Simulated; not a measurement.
Consider the redistribution: `O=C=[N][GeH]([Cl])[Cl]` + `ClB(Cl)[SeH]` → `[Cl][GeH]([Cl])[SeH]` + `O=C=NB(Cl)Cl`.

Isolated molecules relaxed with PBE0-D4/def2-TZVP; ΔE leaves out vibrations. CCSD(T)/CBS is the MP2 limit (def2-TZVPP, def2-QZVPP) plus CCSD(T) − MP2 in def2-TZVPP, frozen cores. Functionals use def2-TZVPP. For Ge, Se outer-core shells are correlated without core-valence functions, which leaves a few kJ/mol of doubt a bond. Scalar relativity is left out up to krypton. Each species was taken in one conformer, which may not be the lowest.

```
     level  ΔE (eV)
r2SCANh-D4    -0.54
 CAM-B3LYP    -0.57
```

Q: What does CCSD(T)/CBS give? (An estimate is asked.)

A: Computed: -0.44 eV. The listed levels differ from it by -0.10, -0.13 eV.

Largest T1 diagnostic among the species: 0.015.

At CCSD(T), def2-SVP lies −0.05 eV from the extrapolated value and def2-TZVPP +0.03 eV. From BLYP to BHLYP (50 % exact exchange), in def2-TZVPP and without D4, ΔE moves by +0.04 eV. Leaving LDA and LC-ωPBE aside and taking each functional with its dispersion term where it has one, the values, not all of them listed here, spread over 0.11 eV, from BLYP-D4 to PBE-QIDH.

CCSD(T)/CBS has its own doubt, a few kJ/mol and more with outer-core shells, so smaller differences from it don't rank the levels.

Wall times of runs on species here (5 to 7 atoms): BLYP-D4/def2-TZVPP single point (4 runs), 1.2 to 2.3 s each; PBE0-D4/def2-TZVP vibrational analysis (4 runs), 69 s to 2.1 min each. They ran on 2 to 4 threads of AMD EPYC 7B13 or Arm Neoverse V2 (where recorded). Some hosts were shared with other jobs. The program was a development build.
